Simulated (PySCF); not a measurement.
## Nd(OCH3)3(H2O) at several levels of theory

Computed with PySCF 2.14.0 (density fitting, no spin-orbit coupling) at the geometry relaxed with PBE0:

```xyz
19
Nd(OCH3)3(H2O) (singlet in the valence; each metal's 4f electrons, 3 of them, lie in its core potential, out of spins and levels)
Nd    0.0843   -0.0843    0.0676
O     1.1758    1.4178    1.1187
C     1.9374    2.2718    1.8820
H     2.6059    2.9081    1.2647
H     1.3167    2.9627    2.4908
H     2.5931    1.7305    2.5954
O    -1.4178   -1.1758    1.1187
C    -2.2718   -1.9374    1.8820
H    -2.9081   -2.6059    1.2647
H    -1.7305   -2.5931    2.5954
H    -2.9627   -1.3167    2.4908
O     1.1843   -1.1843   -1.3829
C     1.9508   -1.9508   -2.2286
H     1.7366   -1.7366   -3.2967
H     3.0384   -1.7799   -2.0872
H     1.7799   -3.0384   -2.0872
O    -1.4144    1.4144   -1.3231
H    -1.2236    2.3171   -1.6039
H    -2.3171    1.2236   -1.6039
```

```csv
level,basis,state,HOMO (eV),gap (eV),charge on Nd1 (e),population of f-type functions on Nd1 (polarisation alone where 4f lies in the core),dipole about the centre of mass (D),largest force component (eV/Å)
PBE0,"Nd lcecp-1-SVP with ECP49, O def2-SVP, C def2-SVP, H def2-SVP",singlet,-6.41,5.75,1.14,0.10,5.41,0.01
TPSS,the same,singlet,-4.99,3.77,1.01,0.10,5.33,0.44
PBE0,"Nd lcecp-1-TZVP with ECP49, O def2-TZVP, C def2-TZVP, H def2-TZVP",singlet,-6.58,5.61,1.68,0.12,5.46,0.35
```

In the lcecp rows the 4f levels are missing from HOMO and gap, and the state counts the valence alone.

Charges are Mulliken's, which hang on the basis. The relaxation used the grid (50, 194), these runs (75, 302) or, all-electron (x2c bases, spin-free X2C Hamiltonian), (99, 590).

Problem. What does CAM-B3LYP with Nd lcecp-1-SVP with ECP49, O def2-SVP, C def2-SVP, H def2-SVP give here?

Solution. state singlet, HOMO (eV) -7.79, gap (eV) 7.78, charge on Nd1 (e) 1.09, population of f-type functions on Nd1 (polarisation alone where 4f lies in the core) 0.10, dipole about the centre of mass (D) 5.47, largest force component (eV/Å) 0.14. Time: 17 s on 4 threads of Arm Neoverse V2, with other jobs on the host, from an already converged density.

In the first row's basis the gap widens with exact exchange: 3.8 eV for TPSS (none); 5.7 eV for PBE0 (a fixed share); 7.8 eV for CAM-B3LYP (rising or full at long range).

A frequency check found unstable modes (4, the lowest at -52 cm⁻¹), so the relaxed geometry is probably a saddle point. An lcecp potential fixes the number of 4f electrons, so in runs with it no electron can move into or out of that shell.
